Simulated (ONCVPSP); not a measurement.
# Building the ONCV potential for Ag (LDA (Perdew-Zunger), scalar-relativistic).

```
Element                 : silver
Generator               : ONCVPSP 4.0.1
Type                    : optimised norm-conserving Vanderbilt (ONCV)
Functional              : LDA (Perdew-Zunger)
Relativity              : scalar-relativistic
Frozen core             : [Ar] 3d10
Valence charge          : 19
Reference configuration : 4s2 4p6 4d10 5s0.75 5p0.25
Partial waves           : 4s+5s: rc 1.60 bohr, ncon 4, nbas 7, qcut 6.2 1/bohr, 2 projectors; 4p+5p: rc 2.00 bohr, ncon 4, nbas 8, qcut 8.4 1/bohr, 2 projectors; 4d: rc 1.95 bohr, ncon 3, nbas 8, qcut 6.7 1/bohr, 1 projector; f scattering state at 0.1 Ha: rc 1.90 bohr, ncon 3, nbas 7, qcut 6.4 1/bohr, 3 projectors, debl 2.5 Ha
Local potential         : polynomial inside 1.55 bohr (lpopt 5, dvloc0 0 Ha)
Core correction         : Teter function, fcfact 1.75, rcfact 1.35
```

All-electron outer shells of the reference configuration (LDA (Perdew-Zunger), scalar-relativistic, ld1.x):

```csv
shell,level (eV),outermost node (bohr),outermost maximum (bohr)
3p,-557.75,0.15,0.32
3d,-359.43,–,0.27
4s,-95.62,0.44,0.82
4p,-59.21,0.44,0.87
4d,-8.20,0.43,1.04
5s,-5.10,1.11,2.46
5p,-1.17,1.25,3.62
```

(1) Estimate the cutoffs (Ha) at which the residual kinetic energy of the hardest occupied pseudo-wave falls to 1 and 0.1 mHa per electron.

(2) Does the potential have ghost states?

Answers

(1) 20 Ha and 27 Ha. The cutoffs count occupied waves only; projector 2 of the f channel, the hardest unoccupied one, needs 63 Ha at the loose tolerance.

(2) No bound ghost flagged; no localised positive-energy state flagged.

Its largest configuration-test error is -0.5 meV (4s2 4p6 4d10 5s0 5p1). 1 of 4 tests not solved or not reliable.

Timing: the ONCVPSP run behind this took 4.7 s (wall time) on one thread (processor not recorded).
